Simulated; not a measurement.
Reactions of `CC[SiH2]N`.

Program: an electronic-structure code. Geometries: PBE0-D4/def2-TZVP. ΔE: electronic, gas phase. CBS: MP2 limit from def2 TZ/QZ plus the TZ coupled-cluster correction, frozen cores. This one scheme is used for every species. Functionals use def2-TZVPP. B3LYP here is the variant with VWN-RPA as its local correlation; programs differ in this. def2 core potentials past Kr. For Se, Sn, Te, Zr outer-core shells are correlated without core-valence functions, which leaves a few kJ/mol of doubt a bond. Scalar relativity is left out up to krypton. One conformer a species, not always the lowest.

| reaction | B3LYP-D4 (eV) |
| --- | --- |
| `CC[SiH2]N` + CH₃SH → `CC[SiH2]CS` + NH₃ | 0.50 |
| `CC[SiH2]N` + `C=N` → `C=N[SiH2]N` + ethane | -0.62 |
| `CC[SiH2]N` + `N=C[SiH2][SeH]` → `N=C[SiH2][SiH2]N` + `CC[SeH]` | 0.93 |
| `CC[SiH2]N` + ethanol → `CCO[SiH2]N` + ethane | -1.28 |
| `CC[SiH2]N` + `F[SiH2][SiH3]` → `CC[SiH2][SiH2]F` + `N[SiH3]` | 0.05 |
| `CC[SiH2]N` + `C[O][Sn]([CH3])([F])[SH]` → `C[O][Sn]([CH3])([F])[S]C` + `C[SiH2]N` | 0.05 |
| `CC[SiH2]N` + H–F → `CC[SiH2]F` + NH₃ | -0.97 |
| `CC[SiH2]N` + `C=O` → `N[SiH2]C=O` + ethane | 0.00 |
| `CC[SiH2]N` + `[OH][Zr]([OH])([OH])[SH]` → `C[O][Zr]([OH])([OH])[SH]` + `C[SiH2]N` | 0.28 |
| `CC[SiH2]N` + `B[TeH]` → `B[Te][SiH2]N` + ethane | -0.72 |

(1) Give the CCSD(T)/CBS values in the same order. (Best estimate.)

Largest T1 diagnostic: 0.017, for `[OH][Zr]([OH])([OH])[SH]`.

Results:

(1) The calculation gave: 0.48, -0.57, 0.99, -1.24, 0.05, 0.06, -0.93, 0.06, 0.36, -0.72 eV.

Wall-clock times of runs on species here (2 to 16 atoms): PBE0-D4/def2-TZVPP single point (26 runs), 0.15 to 12 s each on 2 to 4 threads, plus one NVIDIA H100 GPU for 3 of the runs; PBE0-D4/def2-TZVP vibrational analysis (20 runs), 1.2 s to 4.2 min each on 2 to 4 threads, plus one NVIDIA H100 GPU for 3 of the runs. They ran on various AMD EPYC, Arm Neoverse and Intel Xeon processors (where recorded). Some hosts and some GPUs were shared, so the times are rough. The program was a development build.
